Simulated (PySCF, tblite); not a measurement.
Isomers of C7H13PSi. Calculated harmonic vibrations of the isolated species, GFN2-xTB (tblite), most abundant isotopes, no scaling. The method is semi-empirical: single wavenumbers can be off by several per cent or more. Modes of hydrogen on phosphorus and silicon can be 10 to 20 % off. One conformer each.

Electronic energies: PBE0/pcSseg-1 single points on the GFN2-xTB geometries (PySCF, gas phase).

```csv
SMILES,"electronic energy, lowest = 0 (kJ/mol)"
C=CP1CCC(C)=C1[SiH3],76.2
C=CC1=C([SiH3])CCP1C,66.4
Cc1[pH]c([SiH3])c(C)c1C,25.8
CCCp1ccc([SiH3])c1,56.6
CCc1cc(C)cp1[SiH3],0.0
```

How do GFN2-xTB zero-point energies change the relative energies?

```json
{"SMILES": "CCc1cc(C)cp1[SiH3]", "ZPE (kJ/mol)": "451.5", "of it from modes above 1550 cm⁻¹": "230.7", "electronic (kJ/mol)": "0.0", "with ZPE, lowest = 0 (kJ/mol)": "0.0", "lowest mode (cm⁻¹)": "27", "rings": "1"}
{"SMILES": "Cc1[pH]c([SiH3])c(C)c1C", "ZPE (kJ/mol)": "443.3", "of it from modes above 1550 cm⁻¹": "225.3", "electronic (kJ/mol)": "25.8", "with ZPE, lowest = 0 (kJ/mol)": "17.7", "lowest mode (cm⁻¹)": "77", "rings": "1"}
{"SMILES": "CCCp1ccc([SiH3])c1", "ZPE (kJ/mol)": "450.1", "of it from modes above 1550 cm⁻¹": "230.3", "electronic (kJ/mol)": "56.6", "with ZPE, lowest = 0 (kJ/mol)": "55.2", "lowest mode (cm⁻¹)": "40", "rings": "1"}
{"SMILES": "C=CC1=C([SiH3])CCP1C", "ZPE (kJ/mol)": "446.7", "of it from modes above 1550 cm⁻¹": "239.5", "electronic (kJ/mol)": "66.4", "with ZPE, lowest = 0 (kJ/mol)": "61.5", "lowest mode (cm⁻¹)": "76", "rings": "1"}
{"SMILES": "C=CP1CCC(C)=C1[SiH3]", "ZPE (kJ/mol)": "447.5", "of it from modes above 1550 cm⁻¹": "239.6", "electronic (kJ/mol)": "76.2", "with ZPE, lowest = 0 (kJ/mol)": "72.1", "lowest mode (cm⁻¹)": "53", "rings": "1"}
```

The zero-point energies span 8.2 kJ/mol, from `Cc1[pH]c([SiH3])c(C)c1C` to `CCc1cc(C)cp1[SiH3]`. The order is unchanged.

And how do the electronic energies of GFN2-xTB itself compare?

`CCc1cc(C)cp1[SiH3]` 0.0; `Cc1[pH]c([SiH3])c(C)c1C` 28.9; `CCCp1ccc([SiH3])c1` 81.2; `C=CC1=C([SiH3])CCP1C` 78.1; `C=CP1CCC(C)=C1[SiH3]` 97.7 kJ/mol, lowest = 0. Against the energies above, taken from the same isomer `CCc1cc(C)cp1[SiH3]`, the largest difference is 24.6 kJ/mol.

What do entropy and thermal enthalpy add at 298.15 K and 1 bar (rigid rotor, harmonic oscillator, one conformer each)?

```
                 SMILES  point group  symmetry number  S (J/(mol K))  H − H(0) (kJ/mol)  ZPE + H − H(0) − TS (kJ/mol)
     CCc1cc(C)cp1[SiH3]           C1                1          462.7              34.86                         348.4
Cc1[pH]c([SiH3])c(C)c1C           C1                1          458.3              35.75                         342.4
     CCCp1ccc([SiH3])c1           C1                1          458.2              33.95                         347.4
   C=CC1=C([SiH3])CCP1C           C1                1          445.5              34.05                         347.9
   C=CP1CCC(C)=C1[SiH3]           C1                1          451.7              34.49                         347.3
```

Wall times with 22 atoms in the input, where recorded: PBE0/pcSseg-1 NMR shielding in PySCF (5 runs), 40 s to 2.3 min each. They ran on one thread of various Arm Neoverse processors (where recorded). Some hosts were shared with other jobs, which can slow a run.
